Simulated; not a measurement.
Two isomers of C3H9BO: A = `BC(C)(C)O`, B = `CB(C)CO`.

Isolated molecules relaxed with PBE0-D4/def2-TZVP; ΔE leaves out vibrations. CCSD(T)/CBS is the MP2 limit (def2-TZVPP, def2-QZVPP) plus CCSD(T) − MP2 in def2-TZVPP, frozen cores. DFT in def2-TZVPP. Each species was taken in one conformer, which may not be the lowest. Close contacts that the SMILES don't draw, and that count in the energies: O···B 1.66 Å in `BC(C)(C)O`.

**Question.** Which is lower in electronic energy at CCSD(T)/CBS, and by how much? (An estimate is asked.)

**Answer.** The calculation gave: B, by 64.0 kJ/mol.

**Question.** Give E(B) − E(A) in kJ/mol with r2SCAN-D4, PBE0-D4, HF/def2-TZVPP, CCSD(T)/def2-TZVPP, ωB97M-V, MP2/def2-TZVPP, B2PLYP. (An estimate is asked.)

**Answer.** Computed: r2SCAN-D4 -67.2, PBE0-D4 -68.1, HF/def2-TZVPP -89.6, CCSD(T)/def2-TZVPP -60.4, ωB97M-V -65.7, MP2/def2-TZVPP -56.4, B2PLYP -68.5. None reverses the order clearly.

Largest T1 diagnostic: 0.011.

The D4 term adds +3.3 kJ/mol with B3LYP and +1.5 kJ/mol with PBE0; it sums over pairs of atoms, weighted by their polarisabilities, and B3LYP, whose exchange is more repulsive, gets the larger term. From PBE to PBE0 (25 % exact exchange), in def2-TZVPP and without D4, E(B) − E(A) moves by −4.2 kJ/mol.

B3LYP here is the variant with VWN-RPA as its local correlation; programs differ in this.

Wall-clock times of runs on species here (14 atoms): PBE0-D4/def2-TZVPP single point (2 runs), 1.2 to 4.8 s each; r2SCAN-D4/def2-TZVPP single point (2 runs), 1.8 to 8 s each; PBE0-D4/def2-TZVP relaxation (2 runs), 11 s to 1.7 min each; CCSD(T)/def2-TZVPP single point (2 runs), 64 s to 6.5 min each. They ran on 4 threads of AMD EPYC 9R45 or Arm Neoverse N1. The hosts were shared, and the program was a development build.
